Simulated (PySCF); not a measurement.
## What settings do to a single point of Ce(Cp)(COT)

The sound run of Ce(Cp)(COT) (singlet in the valence; each metal's 4f electrons, 1 of them, lie in its core potential, out of spins and levels) uses PySCF 2.14.0, RKS r2SCAN, Ce lcecp-1-SVP with ECP47, C def2-SVP, H def2-SVP; non-relativistic Hamiltonian with scalar-relativistic core potentials where named; density fitting; no spin-orbit coupling, grid (50, 194), threshold 1e-8 Eh and 55 cycles, at the relaxed geometry:

```xyz
27

Ce    0.0006    0.0000    0.0756
C     1.2088    0.0000    2.6310
C     0.3733    1.1499    2.6306
C    -0.9784    0.7107    2.6300
C    -0.9784   -0.7107    2.6300
C     0.3733   -1.1499    2.6306
H     2.3009    0.0000    2.6658
H     0.7108    2.1885    2.6653
H    -1.8619    1.3526    2.6638
H    -1.8619   -1.3526    2.6638
H     0.7108   -2.1885    2.6653
C     1.8566    0.0000   -1.8870
C     1.3129   -1.3128   -1.8869
C     0.0001   -1.8565   -1.8863
C    -1.3127   -1.3128   -1.8858
C    -1.8563    0.0000   -1.8857
C    -1.3127    1.3128   -1.8858
C     0.0001    1.8565   -1.8863
C     1.3129    1.3128   -1.8869
H     2.9503    0.0000   -1.8273
H     2.0863   -2.0861   -1.8270
H     0.0002   -2.9501   -1.8260
H    -2.0860   -2.0861   -1.8252
H    -2.9499    0.0000   -1.8248
H    -2.0860    2.0861   -1.8252
H     0.0002    2.9501   -1.8260
H     2.0863    2.0861   -1.8270
```

There Ce1 has a Mulliken charge of 0.79 e and the dipole about the centre of mass is 1.24 D. Each run below changes one thing and starts from free metal ions and neutral atoms unless it says otherwise; with 55 cycles, smearing, a level shift and second-order steps follow where DIIS fails, and their cycles count. Energy shifts count from the sound run. On f atoms grids over 110 angular points are at least (60, 302).

| change | outcome | cycles | energy shift (eV) | largest force component (eV/Å) | charge on Ce1 (e) | dipole about the centre of mass (D) |
| --- | --- | --- | --- | --- | --- | --- |
| charge changed by -3, spin kept, limit 98 cycles | refused | – | – | – | – | – |
| threshold 0.0001 | converged | 6 | 0.0000 | 0.01 | 0.79 | 1.25 |

Problem. One further run converged with energy shift (eV) 10.83, largest force component (eV/Å) 3.30, charge on Ce1 (e) 1.07, dipole about the centre of mass (D) 1.85. Which change was it?
A. grid (15, 26)
B. all coordinates × 1.12
C. start from a density of up to 30 smeared cycles (not counted)

Solution. B.

Problem. And the other changes listed?

Solution. 
```csv
change,outcome,cycles,energy shift (eV),largest force component (eV/Å),charge on Ce1 (e),dipole about the centre of mass (D)
start from a density of up to 30 smeared cycles (not counted),converged,8,0.0000,0.01,0.79,1.23
"grid (15, 26)",converged,10,7.01,1.05,0.78,1.12
```

Unsound on purpose, so not properties of the compound: grid (15, 26).

Forces carry noise of the integration grid, about 0.01 to 0.03 eV/Å.

No frequency check is given that shows the relaxed geometry to be a minimum. An lcecp potential fixes the number of 4f electrons, so in runs with it no electron can move into or out of that shell.

Cost: 6 of the runs behind this (PySCF; inputs of 27 atoms) took 13 s to 3.6 min of wall time each (median 24 s), on 8 threads of Arm Neoverse V1. The hosts were shared with other jobs.
